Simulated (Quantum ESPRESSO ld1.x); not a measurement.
ld1.x (Quantum ESPRESSO 7.5) input

```
 &input
    zed=97.0,
    iswitch=1,
    rel=2,
    dft='RXC-VWN',
    config='[Kr] 4d8 7f1',
    rel_dist='energy',
    verbosity='high',
    lsmall=.true.,
    prefix='ld1',
    max_out_wfc=37,
    file_charge='ld1.rho',
 /
```

It prints (banner and zero overlaps left out):

```
     Program LD1 v.7.5 starts

 classical turning point too close to mesh           7           3           3
 classical turning point too close to mesh           7           3          -4
 classical turning point too close to mesh           7           3           3
 classical turning point too close to mesh           7           3          -4
 classical turning point too close to mesh           7           3           3
 classical turning point too close to mesh           7           3          -4
 classical turning point too close to mesh           7           3           3
 classical turning point too close to mesh           7           3          -4
 classical turning point too close to mesh           7           3           3
 classical turning point too close to mesh           7           3          -4
 classical turning point too close to mesh           7           3           3
 classical turning point too close to mesh           7           3          -4
     --------------------------- All-electron run ----------------------------

     dirac relativistic calculation

     atomic number is 97.00
     dft =RXC-VWN   lsd =0 sic =0 latt =0  beta=0.20 tr2=1.0E-14
     Exchange-correlation= RXC-VWN
                           (   3   2   0   0   0   0   0)
     mesh =2149 r(mesh) = 100.41273 a.u. xmin = -8.00 dx = 0.00800
     1 Ry =  13.60569312 eV, c = 137.03599908

     n l j   nl                  e(Ry)          e(Ha)          e(eV)
     Spin orbit split results
     1 0 0.5 1S 1( 2.00)   -9821.363745448   -4910.681872724-133626.4611699
     2 0 0.5 2S 1( 2.00)   -2033.392183520   -1016.696091760 -27665.7100477
     2 1 0.5 2P 1( 2.00)   -1970.361287715    -985.180643857 -26808.1310221
     2 1 1.5 2P 1( 4.00)   -1608.740273815    -804.370136907 -21888.0264801
     3 0 0.5 3S 1( 2.00)    -665.247788469    -332.623894234  -9051.1572607
     3 1 0.5 3P 1( 2.00)    -637.330899470    -318.665449735  -8671.3286360
     3 1 1.5 3P 1( 4.00)    -551.028041449    -275.514020724  -7497.1184341
     4 0 0.5 4S 1( 2.00)    -297.367681948    -148.683840974  -4045.8934253
     4 1 0.5 4P 1( 2.00)    -284.841072464    -142.420536232  -3875.4602208
     4 1 1.5 4P 1( 4.00)    -257.044171531    -128.522085766  -3497.2641169
     3 2 1.5 3D 1( 4.00)    -508.994931498    -254.497465749  -6925.2288391
     3 2 2.5 3D 1( 6.00)    -491.868401228    -245.934200614  -6692.2105240
     4 2 1.5 4D 1( 4.00)    -238.239416714    -119.119708357  -3241.4123936
     4 2 2.5 4D 1( 4.00)    -232.742356243    -116.371178122  -3166.6210758
     7 3 2.5 7F 1( 1.00)     -61.903055338     -30.951527669   -842.2339743
     7 3 3.5 7F 1( 0.00)     -61.644187012     -30.822093506   -838.7118913
     Averaged results
     1 0     1S 1( 2.00)   -9821.363745448   -4910.681872724-133626.4611699
     2 0     2S 1( 2.00)   -2033.392183520   -1016.696091760 -27665.7100477
     2 1     2P 1( 6.00)   -1729.280611781    -864.640305891 -23528.0613274
     3 0     3S 1( 2.00)    -665.247788469    -332.623894234  -9051.1572607
     3 1     3P 1( 6.00)    -579.795660789    -289.897830395  -7888.5218347
     4 0     4S 1( 2.00)    -297.367681948    -148.683840974  -4045.8934253
     4 1     4P 1( 6.00)    -266.309805175    -133.154902588  -3623.3294849
     3 2     3D 1(10.00)    -498.719013336    -249.359506668  -6785.4178500
     4 2     4D 1( 8.00)    -234.941180432    -117.470590216  -3196.5376029
     7 3     7F 1( 1.00)     -61.755130580     -30.877565290   -840.2213554

     final scf error:  3.9E-15 reached in  32 iterations

     Etot =  -60267.717099 Ry,  -30133.858549 Ha, -819984.064071 eV

     Ekin =   77032.472236 Ry,   38516.236118 Ha, 1048080.177749 eV
     Encl = -149058.701875 Ry,  -74529.350938 Ha,-2028046.955029 eV
     Eh   =   12392.482578 Ry,    6196.241289 Ha,  168608.314986 eV
     Exc  =    -633.970037 Ry,    -316.985019 Ha,   -8625.601776 eV
```

Run on one thread of a shared host, so times are rough (Intel(R) Xeon(R) Processor @ 2.60GHz): 0.69 s of CPU time, 1.2 s wall, 32 iterations on 2149 mesh points.
